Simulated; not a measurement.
One elementary step

Start structure (CH8BNO2, singlet), relaxed at PBE0-D4/def2-TZVP:

B1  (0.445, -1.586, -0.253)
N2  (1.502, -0.666, -0.426)
O3  (0.605, -2.858, -0.741)
O4  (-0.743, -1.281, 0.375)
H5  (-0.485, 1.812, -0.551)
C6  (-0.934, 2.160, 0.380)
H7  (2.356, -0.939, -0.878)
H8  (1.499, 0.274, -0.079)
H9  (-0.175, -3.392, -0.579)
H10  (-0.807, -0.375, 0.678)
H11  (-0.307, 1.887, 1.230)
H12  (-1.926, 1.721, 0.493)
H13  (-1.029, 3.245, 0.351)
(Å)

The step: BNH₄O₂ ([NH2][B]([OH])[OH]) + CH₄ → CH₅BO₂ ([CH3][B]([OH])[OH]) + NH₃ (still joined by a long B–N bond); bonds formed: B1–C6, N2–H5; bonds broken: H5–C6; bonds weakened to dative contacts: B1–N2. Computed with an electronic-structure code (basis: def2-TZVPP and def2-QZVPP); correlated methods freeze the cores. Extrapolation: Hartree–Fock as exp(−7.88 √X), correlation as X^−2.97. Energies below are by CCSD(T) at an estimated basis limit (MP2 extrapolated from triple and quadruple zeta, plus CCSD(T) − MP2 in triple zeta).

**Question.** What are the electronic barrier and the energy of the step, from the start structure to the end structure? (To be estimated.)

**Answer.** The calculation gives: Barrier 2.898 eV; step energy 0.916 eV (uphill); reverse barrier, their difference, 1.982 eV. Barrier and step energy count from the start structure, the reverse barrier from the end structure.

The saddle point: One imaginary mode of 1508i cm⁻¹.
```json
{"pair": "B1–C6", "start (Å)": "4.04", "saddle (Å)": "1.95", "end (Å)": "1.61"}
{"pair": "N2–H5", "start (Å)": "3.18", "saddle (Å)": "1.27", "end (Å)": "1.01"}
{"pair": "B1–N2", "start (Å)": "1.41", "saddle (Å)": "1.58", "end (Å)": "1.74"}
{"pair": "H5–C6", "start (Å)": "1.09", "saddle (Å)": "1.42", "end (Å)": "2.83"}
```

Zero-point energy (harmonic, PBE0-D4): ZPE is 2.905 eV at the start and 2.807 eV at the saddle, so the barrier goes from 2.898 to 2.800 eV.

T1 diagnostic: at most 0.011.

Labels in which every atom is bracketed show which atoms are joined, not bond orders.

For scale, one of the runs: CCSD(T)/def2-TZVPP, 267 basis functions, launched by `dft run in.yaml --threads 8 --pin off --events-out ev --progress --plain --max-ram 19148MiB`. Time: 2 min of wall clock on 8 CPU threads of a Oxide Virtual Turin-like; the host was shared. Peak host memory: 7.4 GiB.
